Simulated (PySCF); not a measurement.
Computed XPS line lists of a few unrelated compounds.

Theory: PySCF, delta-SCF UKS SCAN, pcX-2 on the ionised atom, pcseg-1 elsewhere, spin-free X2C. Geometries: GFN2-xTB; isolated species, one conformer each.

Line lists (1s up to Mg, 2p3/2 beyond; areas count atoms within a level, one atom standing for each set equivalent by bonding):
1. C 1s: 290.97 (area 1), 291.18 (area 1), 291.48 (area 1), 292.92 (area 1), 293.33 (area 1) eV; F 1s: 691.65 (area 1), 693.42 (area 1) eV
2. C 1s: 292.83 (area 1), 293.80 (area 1), 294.22 (area 1) eV; N 1s: 405.31 (area 1), 405.83 (area 1) eV; O 1s: 538.88 eV; Si 2p3/2: 107.74 eV
3. C 1s: 292.15 (area 1), 292.17 (area 1), 292.36 (area 1) eV; O 1s: 538.54 (area 1), 538.61 (area 1) eV

Structures:
A. `COCCO`
B. `N#C/C(C=O)=N\[SiH3]`
C. `CC1=C(F)[C@@]1(C)F`

Problem. Match each list to its structure.

Solution. 
- 1 = C: no other candidate has this set of levels. C 1s: 290.97 methyl carbon, 291.18 fully substituted alkene carbon, 291.48 allylic carbon, 292.92 vinylic C–F carbon, 293.33 sp3 C–F carbon; F 1s: 691.65 alkyl fluorine, 693.42 vinyl fluorine.
- 2 = B: no other candidate has this set of levels. C 1s: 292.83 nitrile carbon, 293.80 C=N carbon, 294.22 aldehyde carbon; N 1s: 405.31 C=N nitrogen, 405.83 nitrile nitrogen; O 1s: 538.88 aldehyde oxygen; Si 2p3/2: 107.74 SiH3 silicon.
- 3 = A: no other candidate has this set of levels. C 1s: 292.15 sp3 carbon bound to oxygen, 292.17 carbinol carbon (C–OH), 292.36 methoxy carbon; O 1s: 538.54 alcohol oxygen, 538.61 ether oxygen.

The 2p values aren't plain energy differences: one relaxed spin-free 2p hole is combined with a matrix within the shell (ground-state 2p orbital-energy differences and spin–orbit coupling). 2p3/2, the mean of its two sublevels, lies a third of the splitting below the shell's mean and 2p1/2 two thirds above it; the statistical areas are 2:1. 2 of these hole states are spin-contaminated (⟨S²⟩ up to 0.86, against 0.75; counted from 0.85) and less certain.

Run times: 3 timed runs behind this (inputs of 11 to 13 atoms) took 34 s to 2.2 min of wall time each, on one thread of Intel Xeon at 2.7 GHz (where recorded). Some hosts were shared with other jobs, which can slow a run.
